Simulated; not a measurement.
Input:

Input:
```yaml
crystal:
  periodic: [false, false, false]
  atoms:
    - {symbol: Si, position_ang: [-1.50778772, 0.13774757, 0.35054881]}
    - {symbol: As, position_ang: [0.78599117, -0.10273817, -0.21715900]}
    - {symbol: H, position_ang: [-2.31214413, -0.74463328, -0.52616254]}
    - {symbol: H, position_ang: [-1.95116584, 1.54029198, 0.15906993]}
    - {symbol: H, position_ang: [-1.74116208, -0.24603510, 1.76427665]}
    - {symbol: H, position_ang: [1.17579141, 0.91227013, 0.86137954]}
basis:
  gaussian:
    orbitals: def2-TZVPD
hamiltonian:
  xc: {name: wB97X}
total_charge: -1
```

Problem. What final total energy does it print?

Solution. -2527.84239 Eh (wB97X/def2-TZVPD). The basis has 133 functions.
